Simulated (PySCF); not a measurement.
**17O chemical shifts**

Gas phase, rapidly exchanging positions averaged, a single conformation, relativity neglected. GFN2-xTB geometry; shielding tensors at PBE0/pcSseg-1 (GIAO); PySCF.

Shieldings were converted by a linear fit to measured shifts: 17O: δ = 266.70 − 0.911σ (rms 10.7 ppm, 155 shifts, 12.2 ppm with the 3 outliers that the fit left out vs liquid water, solution or neat liquid). A few per cent of atoms miss by over 2 rms, more outside the fitted compound classes.

Question: Give the 17O shifts of `C=N[SiH2][Si@H](OC)C(N)=O`, `COc1c(Cl)ccoc1=O`, `COc1ncpcc1C=O`, `COC(=O)c1cnccp1`.

Answer: 
```csv
compound,environment,δ (ppm)
[CH2:1]=[N:2][SiH2:3][Si@H:4]([O:5][CH3:6])[C:7]([NH2:8])=[O:9],O9: amide-type carbonyl oxygen,406.9
[CH2:1]=[N:2][SiH2:3][Si@H:4]([O:5][CH3:6])[C:7]([NH2:8])=[O:9],"O5: oxygen bonded to C, Si",-40.1
[CH3:1][O:2][c:3]1[c:4]([Cl:5])[cH:6][cH:7][o:8][c:9]1=[O:10],O10: carbonyl oxygen,332.1
[CH3:1][O:2][c:3]1[c:4]([Cl:5])[cH:6][cH:7][o:8][c:9]1=[O:10],O8: ring oxygen,238.4
[CH3:1][O:2][c:3]1[c:4]([Cl:5])[cH:6][cH:7][o:8][c:9]1=[O:10],O2: ether oxygen,53.3
[CH3:1][O:2][c:3]1[n:4][cH:5][p:6][cH:7][c:8]1[CH:9]=[O:10],O10: aldehyde oxygen,577.4
[CH3:1][O:2][c:3]1[n:4][cH:5][p:6][cH:7][c:8]1[CH:9]=[O:10],O2: ether oxygen,83.3
[CH3:1][O:2][C:3](=[O:4])[c:5]1[cH:6][n:7][cH:8][cH:9][p:10]1,O4: ester carbonyl oxygen,336.3
[CH3:1][O:2][C:3](=[O:4])[c:5]1[cH:6][n:7][cH:8][cH:9][p:10]1,O2: ester alkoxy oxygen,129.1
```

Question: Order these by 17O shift, lowest first.
A. O=C(Cl)c1ccccc1Cl
B. CC(=O)c1ncsn1
C. C=C(F)[Si]1(F)[SiH2]O[SiH2]1

Answer: C (12.6 ppm, oxygen bonded to 2 Si, in a 4-membered ring), A (500.1 ppm, carbonyl oxygen), B (587.7 ppm, ketone oxygen).

In solution the two oxygens of a carboxylic acid give one averaged line by proton exchange, and hydrogen bonding shields acid and N–H amide carbonyl oxygens by tens of ppm; neither is in these numbers.

Timing: 7 timed runs behind this (PBE0/pcSseg-1 NMR shielding; inputs of 12 to 19 atoms) needed 20 s to 2.1 min of wall time each (median 63 s), on one thread of various Arm Neoverse and Intel Xeon processors (where recorded). Some hosts were shared with other jobs, which can slow a run.
